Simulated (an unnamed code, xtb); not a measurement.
Species: trichloro(methyl)germane, CH3Cl3Ge, net charge 0, singlet state. SMILES: [CH3][Ge]([Cl])([Cl])[Cl]

Atoms: C1, Ge2, Cl3, Cl4, Cl5, H6, H7, H8. Bonds: C1-Ge2, C1-H6, C1-H7, C1-H8, Ge2-Cl3, Ge2-Cl4, Ge2-Cl5.

Optimised bond lengths (Å) and angles (degrees) at several levels: GFN1-xTB with xtb; GFN2-xTB with xtb; HF/def2-TZVP with the unnamed code; r2SCAN/def2-TZVP with the unnamed code; B3LYP-D3(BJ)/def2-TZVP with the unnamed code.

```json
[
 {"coordinate": "C1-Ge2", "GFN1-xTB": "1.936", "GFN2-xTB": "2.002", "HF/def2-TZVP": "1.932", "r2SCAN/def2-TZVP": "1.928", "B3LYP-D3(BJ)/def2-TZVP": "1.939"},
 {"coordinate": "C1-H6", "GFN1-xTB": "1.089", "GFN2-xTB": "1.085", "HF/def2-TZVP": "1.082", "r2SCAN/def2-TZVP": "1.090", "B3LYP-D3(BJ)/def2-TZVP": "1.088"},
 {"coordinate": "Ge2-Cl3", "GFN1-xTB": "2.130", "GFN2-xTB": "2.129", "HF/def2-TZVP": "2.136", "r2SCAN/def2-TZVP": "2.139", "B3LYP-D3(BJ)/def2-TZVP": "2.154"},
 {"coordinate": "Ge2-C1-H6", "GFN1-xTB": "110.9", "GFN2-xTB": "109.5", "HF/def2-TZVP": "109.4", "r2SCAN/def2-TZVP": "108.9", "B3LYP-D3(BJ)/def2-TZVP": "108.8"},
 {"coordinate": "H6-C1-H7", "GFN1-xTB": "108.0", "GFN2-xTB": "109.5", "HF/def2-TZVP": "109.6", "r2SCAN/def2-TZVP": "110.0", "B3LYP-D3(BJ)/def2-TZVP": "110.2"},
 {"coordinate": "C1-Ge2-Cl3", "GFN1-xTB": "111.6", "GFN2-xTB": "111.1", "HF/def2-TZVP": "111.3", "r2SCAN/def2-TZVP": "111.3", "B3LYP-D3(BJ)/def2-TZVP": "111.2"},
 {"coordinate": "Cl3-Ge2-Cl4", "GFN1-xTB": "107.3", "GFN2-xTB": "107.7", "HF/def2-TZVP": "107.6", "r2SCAN/def2-TZVP": "107.6", "B3LYP-D3(BJ)/def2-TZVP": "107.6"}
]
```
